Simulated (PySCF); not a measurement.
CH5Cl2NOSi, singlet, geometry from GFN2-xTB.

Input for PySCF:
```python
from pyscf import gto, scf, dft

mol = gto.M(
    atom='''
C    -2.17368902   -0.74142063   -1.22068656
O    -1.22864215    0.21688457   -0.81661473
Si    0.21570203   -0.00100957   -0.12904809
N     1.26037664   -0.89773913   -1.16081539
Cl    0.76998232    1.89429078    0.23620479
Cl    0.10039791   -1.08033313    1.56887751
H    -1.75709453   -1.38298984   -1.99823790
H    -2.47693977   -1.36029923   -0.37462833
H    -3.03690537   -0.20262464   -1.60963968
H     2.11785977   -1.28311350   -0.80050673
H     1.38542224   -0.59649750   -2.11396844
''',
    basis='def2-svpd',
    verbose=4,
    max_memory=1800,
)

mf = dft.RKS(mol)
mf.xc = 'pbe0'
mf = mf.density_fit(auxbasis='def2-universal-jkfit')
mf.kernel()
```

### Question
What does this run give for the total energy, HOMO-LUMO gap, Mulliken (on the basis functions themselves) charges in atom order, nuclear repulsion energy, HOMO energy, dipole moment?

### Answer

The total energy comes out as -1380.0648 Eh and the HOMO-LUMO gap comes out as 8.20 eV. The Mulliken (on the basis functions themselves) charges in atom order comes out as C1 0.72, O2 -1.12, Si3 1.92, N4 -0.19, Cl5 -0.55, Cl6 -0.60, H7 -0.03, H8 -0.04, H9 -0.11, H10 0.01, H11 -0.01 and the nuclear repulsion energy comes out as 475.4249 Eh. The HOMO energy is -8.12 eV and the dipole moment comes out as 2.48 D.
